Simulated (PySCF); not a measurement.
Geometries of 3 isomers of C4H8GeO, from PBE0-D3(BJ)/def2-SVP geometry optimisation, gas phase (PySCF 2.14.0). One conformer each, no zero-point energy, no frequencies.

Question: Which isomer lies lowest at this level?
A.
```xyz
14
angstrom
C      2.299    1.004   -0.342
C      1.734   -0.138    0.064
C      0.290   -0.396    0.031
C     -0.225   -1.566    0.459
O     -0.431    0.634   -0.455
Ge    -2.226    0.629   -0.597
H      1.684    1.819   -0.730
H      3.381    1.147   -0.297
H      2.348   -0.955    0.453
H     -1.296   -1.781    0.444
H      0.437   -2.345    0.838
H     -2.831    0.446    0.805
H     -2.519    2.012   -1.184
H     -2.646   -0.511   -1.539
```
B.
```xyz
14
angstrom
Ge     2.298    0.444    0.710
O      0.699    1.268    0.521
C     -0.419    0.546    0.482
C     -0.759   -0.758    0.567
C     -2.232   -0.450    0.401
C     -1.822    1.051    0.304
H      2.475   -0.523   -0.472
H      2.293   -0.305    2.052
H      3.300    1.600    0.683
H     -0.208   -1.691    0.705
H     -2.876   -0.688    1.265
H     -2.710   -0.848   -0.510
H     -2.198    1.697    1.114
H     -2.030    1.534   -0.664
```
C.
```xyz
14
angstrom
C      2.184   -0.363   -1.405
C      1.012   -0.153   -0.784
C      0.460    1.155   -0.497
C     -0.694    1.483    0.124
O     -1.649    0.720    0.663
Ge    -1.761   -1.044    0.996
H      2.809    0.473   -1.735
H      2.552   -1.372   -1.602
H      0.439   -1.038   -0.488
H      1.051    2.012   -0.834
H     -0.945    2.546    0.228
H     -3.071   -1.136    1.786
H     -0.545   -1.473    1.832
H     -1.842   -1.811   -0.333
```

Answer: A. That is `C=CC(=C)[O][GeH3]`, 2.8 kcal/mol below the next.

```
           SMILES                     atoms numbered as above       E (Eh)  relative (kcal/mol)  relative (kJ/mol)  dipole (D)
C=CC(=C)[O][GeH3]  [CH2:1]=[CH:2][C:3](=[CH2:4])[O:5][GeH3:6]  -2308.47107                  0.0                0.0        1.27
 [GeH3][O]C1=CCC1   [GeH3:1][O:2][C:3]1=[CH:4][CH2:5][CH2:6]1  -2308.46666                  2.8               11.6        1.42
C=C/C=C\[O][GeH3]  [CH2:1]=[CH:2]/[CH:3]=[CH:4]\[O:5][GeH3:6]  -2308.46557                  3.5               14.4        1.33
```

Timing: 3 timed runs behind this (PBE0-D3(BJ)/def2-SVP geometry optimisation; inputs of 14 atoms) took 58 s to 2.3 min of wall time each, on one thread of Arm Neoverse V1 (where recorded). Some hosts were shared, so the times are rough.
